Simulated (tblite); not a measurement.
C3H10FPSi2.
SMILES with atom numbers: `[CH2:1]=[C:2]([CH3:3])[Si@H:4]([F:5])[SiH2:6][PH2:7]` (hydrogens: H8, H9 on C1; H10, H11, H12 on C3; H13 on Si4; H14, H15 on Si6; H16, H17 on P7)

Computed with GFN2-xTB (tblite), gas phase: L-BFGS steps from a force-field or distance-geometry start until the largest atomic force falls under 0.01 eV/Å.

Step 9: E = -605.3555 eV
```
atom  x, y, z in Å  |  force x, y, z in eV/Å
C1     -1.5301    1.3217   -0.6542    0.030  -0.042   0.048
C2     -1.3275    0.2983    0.1659   -0.012  -0.033  -0.042
C3     -1.8120    0.3059    1.5855    0.066   0.011  -0.022
Si4    -0.3331   -1.2093   -0.3924    0.000   0.010   0.017
F5     -0.9953   -2.4762    0.3752    0.055  -0.021   0.006
Si6     1.8833   -1.0503    0.2526   -0.001  -0.081   0.069
P7      2.8257    0.6985   -0.7898    0.020   0.051   0.088
H8     -1.1662    1.2984   -1.6689   -0.053   0.092   0.030
H9     -2.0600    2.2091   -0.3434   -0.005   0.021  -0.053
H10    -2.4792   -0.5394    1.7568    0.048   0.049  -0.005
H11    -0.9662    0.2055    2.2695   -0.080  -0.008  -0.030
H12    -2.3387    1.2301    1.8107   -0.038   0.005   0.038
H13    -0.5889   -1.5226   -1.7937   -0.050  -0.018  -0.030
H14     2.0684   -0.9130    1.7123    0.015  -0.045  -0.044
H15     2.6787   -2.2208   -0.1513    0.023   0.049   0.039
H16     2.1926    1.6499   -0.0089   -0.037  -0.009  -0.061
H17     3.9415    0.7263    0.0240    0.019  -0.030  -0.048
```

Step 10: E = -605.3573 eV
```
atom  x, y, z in Å  |  force x, y, z in eV/Å
C1     -1.5307    1.3244   -0.6543    0.020  -0.023   0.038
C2     -1.3279    0.3007    0.1650   -0.009  -0.067  -0.026
C3     -1.8115    0.3050    1.5851    0.025   0.040  -0.033
Si4    -0.3329   -1.2063   -0.3949    0.010  -0.017   0.013
F5     -0.9890   -2.4771    0.3721    0.047  -0.015   0.015
Si6     1.8835   -1.0518    0.2567   -0.007  -0.036   0.011
P7      2.8260    0.6991   -0.7880   -0.015  -0.030   0.028
H8     -1.1673    1.3003   -1.6695   -0.055   0.098   0.039
H9     -2.0611    2.2120   -0.3432    0.004   0.007  -0.057
H10    -2.4812   -0.5380    1.7577    0.068   0.033  -0.017
H11    -0.9668    0.2072    2.2689   -0.054  -0.026  -0.015
H12    -2.3393    1.2280    1.8113   -0.040   0.028   0.036
H13    -0.5954   -1.5276   -1.7942   -0.036  -0.001  -0.018
H14     2.0715   -0.9186    1.7145    0.011  -0.035  -0.015
H15     2.6831   -2.2175   -0.1478    0.028   0.026   0.028
H16     2.1906    1.6481   -0.0117   -0.048   0.034  -0.018
H17     3.9412    0.7243    0.0221    0.052  -0.015  -0.009
```

Step 11: E = -605.3587 eV
```
atom  x, y, z in Å  |  force x, y, z in eV/Å
C1     -1.5308    1.3260   -0.6536    0.003   0.005   0.016
C2     -1.3283    0.3013    0.1639   -0.007  -0.064  -0.007
C3     -1.8108    0.3052    1.5840   -0.020   0.054  -0.030
Si4    -0.3326   -1.2046   -0.3967    0.016  -0.042  -0.003
F5     -0.9834   -2.4782    0.3702    0.038  -0.016   0.024
Si6     1.8834   -1.0536    0.2600   -0.012   0.007  -0.035
P7      2.8260    0.6990   -0.7859   -0.038  -0.084  -0.015
H8     -1.1693    1.3037   -1.6692   -0.044   0.089   0.027
H9     -2.0618    2.2141   -0.3443    0.008  -0.005  -0.043
H10    -2.4813   -0.5363    1.7581    0.065   0.009  -0.024
H11    -0.9681    0.2079    2.2684   -0.015  -0.032   0.004
H12    -2.3404    1.2268    1.8125   -0.032   0.038   0.022
H13    -0.6009   -1.5313   -1.7949   -0.023   0.013  -0.001
H14     2.0741   -0.9235    1.7158    0.007  -0.027   0.017
H15     2.6870   -2.2145   -0.1447    0.036   0.000   0.017
H16     2.1882    1.6474   -0.0141   -0.047   0.057   0.013
H17     3.9420    0.7225    0.0204    0.064  -0.001   0.018
```

Step 12: E = -605.3602 eV
```
atom  x, y, z in Å  |  force x, y, z in eV/Å
C1     -1.5307    1.3275   -0.6525   -0.014   0.026  -0.011
C2     -1.3289    0.3009    0.1624   -0.006  -0.033   0.011
C3     -1.8103    0.3064    1.5825   -0.054   0.051  -0.011
Si4    -0.3321   -1.2039   -0.3986    0.015  -0.055  -0.018
F5     -0.9771   -2.4797    0.3690    0.027  -0.020   0.033
Si6     1.8831   -1.0555    0.2627   -0.010   0.038  -0.059
P7      2.8253    0.6976   -0.7837   -0.044  -0.097  -0.035
H8     -1.1722    1.3093   -1.6685   -0.022   0.067   0.002
H9     -2.0625    2.2162   -0.3463    0.007  -0.013  -0.012
H10    -2.4801   -0.5344    1.7581    0.044  -0.022  -0.028
H11    -0.9699    0.2081    2.2679    0.022  -0.027   0.016
H12    -2.3422    1.2263    1.8142   -0.016   0.041   0.001
H13    -0.6068   -1.5346   -1.7956   -0.011   0.024   0.013
H14     2.0768   -0.9290    1.7173    0.001  -0.020   0.039
H15     2.6917   -2.2115   -0.1412    0.042  -0.025   0.004
H16     2.1846    1.6479   -0.0166   -0.030   0.053   0.025
H17     3.9443    0.7205    0.0188    0.048   0.011   0.028
```

Q: Estimate the geometry and energy of step 13. (The exact step hangs on the optimiser's Hessian estimate; all steps are aligned on step 12, rigid shifts and turns removed.)

A: E = -605.3613 eV, largest force 0.071 eV/Å
```
atom  x, y, z in Å  |  force x, y, z in eV/Å
C1     -1.5306    1.3287   -0.6517   -0.022   0.026  -0.026
C2     -1.3295    0.3001    0.1611   -0.004   0.006   0.016
C3     -1.8105    0.3082    1.5812   -0.052   0.030   0.010
Si4    -0.3315   -1.2045   -0.4002    0.005  -0.045  -0.016
F5     -0.9716   -2.4815    0.3690    0.019  -0.024   0.038
Si6     1.8827   -1.0567    0.2639    0.001   0.033  -0.044
P7      2.8242    0.6951   -0.7820   -0.029  -0.060  -0.024
H8     -1.1750    1.3151   -1.6681   -0.002   0.042  -0.021
H9     -2.0629    2.2176   -0.3481    0.000  -0.012   0.020
H10    -2.4783   -0.5332    1.7575    0.019  -0.040  -0.028
H11    -0.9713    0.2078    2.2676    0.034  -0.014   0.012
H12    -2.3441    1.2267    1.8156   -0.002   0.038  -0.017
H13    -0.6115   -1.5365   -1.7960   -0.004   0.027   0.015
H14     2.0788   -0.9335    1.7188   -0.008  -0.016   0.035
H15     2.6960   -2.2097   -0.1384    0.037  -0.032  -0.002
H16     2.1812    1.6492   -0.0184   -0.002   0.024   0.015
H17     3.9470    0.7191    0.0178    0.010   0.017   0.017
```

The energy changes by -0.0011 eV. The first-order estimate −F·Δx gives -0.0016 eV and the mean of the old and new forces, exact on a quadratic surface, -0.0011 eV. The step makes an angle of 64° with the force vector and moves no atom by more than 0.006 Å.

The cost below is that of the whole relaxation. Hardware: Intel Xeon Platinum 8488C, one thread, shared host with 96 logical CPUs at a one-minute load of 24. Cost: 0.5 s.
